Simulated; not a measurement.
All-electron atom: Bh in [Rn] 5f14 6d5 7s2. Method: Dirac Kohn-Sham, PBE, spin-unpolarised, spherical densities, finite nucleus; open shells are shared between the two j in proportion to 2j + 1; Fermi nuclear charge, rms radius 5.97 fm (estimated from 0.836 A^(1/3) + 0.57 fm); computed with a radial shooting solver on a logarithmic mesh with Libxc functionals.

Unscreened Slater integrals over Kohn-Sham orbitals (hartree). Large and small components are both included.

F0(6d5/2,6d5/2): 0.39541
F2(6d5/2,6d5/2): 0.20124
F4(6d5/2,6d5/2): 0.13130
F0(6d5/2,6d3/2): 0.41365
F2(6d5/2,6d3/2): 0.21075
G2(6d5/2,6d3/2): 0.20966
G4(6d5/2,6d3/2): 0.13731
F0(6d5/2,7s1/2): 0.34231
G2(6d5/2,7s1/2): 0.13762
F0(6d5/2,5f7/2): 0.51260
F2(6d5/2,5f7/2): 0.13654
F4(6d5/2,5f7/2): 0.065689
G1(6d5/2,5f7/2): 0.051228
G3(6d5/2,5f7/2): 0.043005
G5(6d5/2,5f7/2): 0.033764
F0(6d3/2,6d3/2): 0.43458
F2(6d3/2,6d3/2): 0.22376
F0(6d3/2,7s1/2): 0.35281
G2(6d3/2,7s1/2): 0.12603
F0(6d3/2,5f7/2): 0.55503
F2(6d3/2,5f7/2): 0.16166
G3(6d3/2,5f7/2): 0.055654
G5(6d3/2,5f7/2): 0.043329
F0(7s1/2,7s1/2): 0.31275
F0(7s1/2,5f7/2): 0.40168
G3(7s1/2,5f7/2): 0.016573
F0(5f7/2,5f7/2): 1.0733
F2(5f7/2,5f7/2): 0.54115
F4(5f7/2,5f7/2): 0.35785
F6(5f7/2,5f7/2): 0.26468

Timing: the calculation behind this took 0.2 s of wall time on one thread (processor not recorded).
